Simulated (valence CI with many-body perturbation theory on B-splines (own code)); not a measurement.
# Hs LVIII: what each term of the Hamiltonian does

Computed by valence CI with perturbative core correlation (CI+MBPT): five valence electrons over a frozen Dirac-Fock core [Kr] 4d10, radial functions for each j: 7 s, 7 p, 7 d, 7 f, 4 g, 2 h, with the one-electron correlation potential Σ1, the two-electron term Σ2, the three-electron term Σ3, Breit, model QED; selected CI, second order for the rest (own B-spline code, finite nucleus).

The last digits are not significant, and no measured levels were compared; by estimate large intervals hold to a few tenths of a per cent, small ones and those within an open d or f shell to about a per cent. Among the levels kept, up to 460 cm⁻¹ of a level comes from second order outside the variational space, and about a tenth of that is noise between levels of different J, which matters for small intervals. Only levels of the ground parity were solved; by the run's estimate the other parity begins above the list, which can be wrong where configurations are misplaced. The start configuration was taken from a lighter ion of the sequence.

Each rung adds one term. CI alone is the Dirac-Coulomb CI over the frozen core; QED comes last and gives the full result, which names the levels. Energies are above (4f5/2^5) J=5/2 on the same rung, in cm⁻¹.

Levels are named by their leading jj configuration (3d3/2^4 stands for four electrons in 3d with j = 3/2), which in mixed levels can hold well under half, so a name can repeat and another be missing. Letters in brackets count levels of one name in rising energy.

```csv
Level,CI alone,Σ1,Σ2,Σ3,Breit,QED,Full
(4f5/2^4 4f7/2) J=7/2 [a],244656,+1717,+4514,+445,-8516,+1009,243826
(4f5/2^4 4f7/2) J=5/2 [a],258084,+1723,+3788,+274,-7577,+1004,257296
(4f5/2^4 4f7/2) J=3/2 [a],265999,+1728,+3984,+330,-7349,+1005,265697
(4f5/2^4 4f7/2) J=1/2,287344,+1776,+3798,-110,-8192,+1025,285641
(4f5/2^4 4f7/2) J=15/2,303048,+1752,+4666,-324,-19593,+999,290549
(4f5/2^4 4f7/2) J=9/2 [a],308143,+1821,+3438,+338,-12652,+1041,302128
(4f5/2^4 4f7/2) J=11/2 [a],323294,+1814,+2828,+423,-14342,+1028,315045
(4f5/2^4 4f7/2) J=13/2,333085,+1836,+2656,-13,-17213,+1035,321386
(4f5/2^4 4f7/2) J=7/2 [b],346905,+1928,+1722,+421,-11187,+1086,340874
(4f5/2^4 4f7/2) J=9/2 [b],374923,+1945,+174,+424,-12431,+1081,366114
(4f5/2^4 4f7/2) J=5/2 [b],389167,+1904,-1458,+1606,-8377,+1048,383890
(4f5/2^4 4f7/2) J=11/2 [b],408043,+1976,-1126,+1266,-13722,+1085,397522
(4f5/2^4 4f7/2) J=3/2 [b],411884,+1896,-3483,+2553,-8202,+1033,405681
(4f5/2^4 4f7/2) J=7/2 [c],518812,+2121,-5109,+1703,-8574,+1118,510070
(4f5/2^3 4f7/2^2) J=9/2 [a],522674,+3393,+8109,+580,-17055,+1973,519674
(4f5/2^3 4f7/2^2) J=5/2 [a],533690,+3458,+7853,+202,-15176,+2007,532034
(4f5/2^3 4f7/2^2) J=15/2 [a],552127,+3480,+8981,+155,-26388,+2013,540369
(4f5/2^3 4f7/2^2) J=7/2 [a],545763,+3370,+6519,+621,-15671,+1945,542547
(4f5/2^3 4f7/2^2) J=3/2 [a],546845,+3480,+8147,+430,-15442,+2013,545474
(4f5/2^3 4f7/2^2) J=11/2 [a],553873,+3511,+7907,+486,-21008,+2031,546800
(4f5/2^3 4f7/2^2) J=1/2,549545,+3436,+7738,+201,-14302,+1984,548601
(4f5/2^3 4f7/2^2) J=13/2 [a],564461,+3522,+7630,+342,-23682,+2031,554305
(4f5/2^3 4f7/2^2) J=17/2 [a],572897,+3483,+8576,+196,-29741,+2003,557413
(4f5/2^3 4f7/2^2) J=5/2 [b],573886,+3404,+5431,+598,-14956,+1950,570313
(4f5/2^3 4f7/2^2) J=7/2 [b],584957,+3536,+7108,+565,-19045,+2028,579151
(4f5/2^3 4f7/2^2) J=9/2 [b],590220,+3505,+5546,+670,-19333,+2006,582614
(4f5/2^3 4f7/2^2) J=15/2 [b],604439,+3543,+6907,+96,-27529,+2021,589477
(4f5/2^3 4f7/2^2) J=21/2,615812,+3526,+7866,+415,-38588,+2008,591039
(4f5/2^3 4f7/2^2) J=19/2,612987,+3554,+7719,+214,-35009,+2025,591490
(4f5/2^3 4f7/2^2) J=3/2 [b],597055,+3479,+5159,+504,-15399,+1984,592783
(4f5/2^3 4f7/2^2) J=9/2 [c],602656,+3556,+6659,+532,-20551,+2031,594883
```

The middle columns are the shifts that each term adds.

How does the ionisation energy move along the ladder, and which term matters most?

CI alone 3466.1, + Σ1 3470.0, + Σ2 3485.2, + Σ3 3485.3, + Breit 3482.9, + QED 3483.3 eV. The largest step is Σ2, 15.3 eV.

Timing: the calculation behind this took 14 min of wall time on one thread of Arm Neoverse N1. The host was shared with other jobs, which can slow a run.
